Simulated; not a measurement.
Results of a calculation; reference values are marked as such.
Po+, 83 electrons, occupied as [Hg] 6p2 7f1 (not the ground configuration).

Level of theory: scalar-relativistic Kohn-Sham, PBE, spin-unpolarised, spherical densities, finite nucleus; Fermi nuclear charge, rms radius 5.5628 fm (a radial shooting solver on a logarithmic mesh with Libxc functionals).

Energy parts (Ry):
part                        energy
total                  -44369.0972
kinetic                 50466.9015
electron-nucleus      -110908.3684
Hartree                 16876.7635
exchange-correlation     -804.3938

Orbitals (lengths in bohr, moments of r in powers of bohr; r(90%) holds 90 % of the orbital's charge):
| orbital | occ. | eigenvalue (Ry) | <r> | <r^2> | r(90%) |
|---|---|---|---|---|---|
| 1s | 2 | -6852.068 | 0.01554 | 0.0003356 | 0.0285 |
| 2s | 2 | -1237.790 | 0.06539 | 0.005075 | 0.102 |
| 2p | 6 | -1056.477 | 0.05968 | 0.004359 | 0.0974 |
| 3s | 2 | -301.3385 | 0.1687 | 0.03258 | 0.248 |
| 3p | 6 | -249.6896 | 0.1711 | 0.03395 | 0.256 |
| 3d | 10 | -198.4970 | 0.1551 | 0.02815 | 0.240 |
| 4s | 2 | -71.00476 | 0.3701 | 0.1545 | 0.530 |
| 4p | 6 | -54.07691 | 0.3954 | 0.1775 | 0.572 |
| 4d | 10 | -34.93963 | 0.4143 | 0.1979 | 0.616 |
| 4f | 14 | -13.93277 | 0.4290 | 0.2190 | 0.677 |
| 5s | 2 | -13.82445 | 0.8095 | 0.7333 | 1.15 |
| 5p | 6 | -9.00560 | 0.9205 | 0.9537 | 1.32 |
| 5d | 10 | -3.63502 | 1.168 | 1.569 | 1.74 |
| 6s | 2 | -2.34887 | 1.974 | 4.367 | 2.84 |
| 6p | 2 | -1.41254 | 2.487 | 6.963 | 3.61 |
| 7f | 1 | -0.10759 | 19.44 | 432.5 | 27.2 |

The highest occupied level is 7f at -1.464 eV. Summed over all electrons, <r^2> = 485.1 bohr^2, which gives a Langevin (diamagnetic) susceptibility term of -384 x 10^-6 cm^3/mol. The electron density at the nucleus is 3.488e+06 e/bohr^3 (large components only). The density falls to 0.001 e/bohr^3 at r = 4.07 bohr.

Run time: the calculation behind this took 0.22 s on one thread (processor not recorded).
